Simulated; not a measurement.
Reactions of BH5O3Si (`OB(O)O[SiH3]`).

Isolated molecules relaxed with PBE0-D4/def2-TZVP; ΔE leaves out vibrations. CBS: MP2 limit from def2 TZ/QZ plus the TZ coupled-cluster correction, frozen cores. This one scheme is used for every species. DFT in def2-TZVPP. B3LYP here is the variant with VWN-RPA as its local correlation; programs differ in this. def2 core potentials past Kr. For Ge, Sb, Te outer-core shells are correlated without core-valence functions, which leaves a few kJ/mol of doubt a bond. Scalar relativity is left out up to krypton. One conformer a species, not always the lowest.

```tsv
reaction	ωB97M-V (eV)	PBE0-D4 (eV)	B3LYP-D4 (eV)	MP2/CBS(def2) (eV)	CCSD(T)/CBS(def2) (eV)
`OB(O)O[SiH3]` + `C[SiH2][Te][SiH3]` → `C[SiH2][Te]B(O)O` + `[SiH3]O[SiH3]`	0.53	0.61	0.52	0.46	0.50
`OB(O)O[SiH3]` + H–F → `OB(O)F` + `O[SiH3]`	-0.15	-0.13	-0.13	-0.07	-0.08
`OB(O)O[SiH3]` + CH₃OH → `COB(O)O[SiH3]` + H₂O	0.11	0.11	0.10	0.07	0.07
`OB(O)O[SiH3]` + `[F][AlH2]` → `O[B](O[SiH3])[AlH][F]` + H₂O	1.74	1.62	1.69	1.71	1.67
`OB(O)O[SiH3]` + `CCOCC` → `CCOB(O)O` + `CCO[SiH3]`	0.12	0.12	0.11	0.13	0.13
`OB(O)O[SiH3]` + `BN(C)[SiH2]C` → `BN([SiH3])[SiH2]C` + `COB(O)O`	0.68	0.67	0.69	0.73	0.70
`OB(O)O[SiH3]` + `O=C[SiH](O)Cl` → `O=C[SiH](Cl)O[SiH3]` + `OB(O)O`	-0.14	-0.15	-0.17	-0.16	-0.15
`OB(O)O[SiH3]` + `C[SiH2][S][SbH2]` → `C[SiH2]SB(O)O` + `[SiH3][O][SbH2]`	1.11	1.15	1.13	1.15	1.14
`OB(O)O[SiH3]` + H–F → `OB(F)O[SiH3]` + H₂O	-0.17	-0.15	-0.18	-0.13	-0.15
`OB(O)O[SiH3]` + `[Cl][GeH]1[CH2][O]1` → `[SiH3][C@H]1[O][Ge@@H]1[Cl]` + `OB(O)O`	0.93	0.85	0.94	0.91	0.91
```

Largest T1 diagnostic: 0.014, for `O[B](O[SiH3])[AlH][F]`.

Wall-clock times of runs on species here (2 to 15 atoms): PBE0-D4/def2-TZVPP single point (27 runs), 0.15 to 6 s each on 2 to 4 threads, plus one NVIDIA H100 GPU for 5 of the runs; PBE0-D4/def2-TZVP vibrational analysis (20 runs), 0.8 s to 4.2 min each on 2 to 4 threads, plus one NVIDIA H100 GPU for one of the runs. They ran on various AMD EPYC, Arm Neoverse and Intel Xeon processors (where recorded). Some hosts and some GPUs were shared, and the program was a development build.
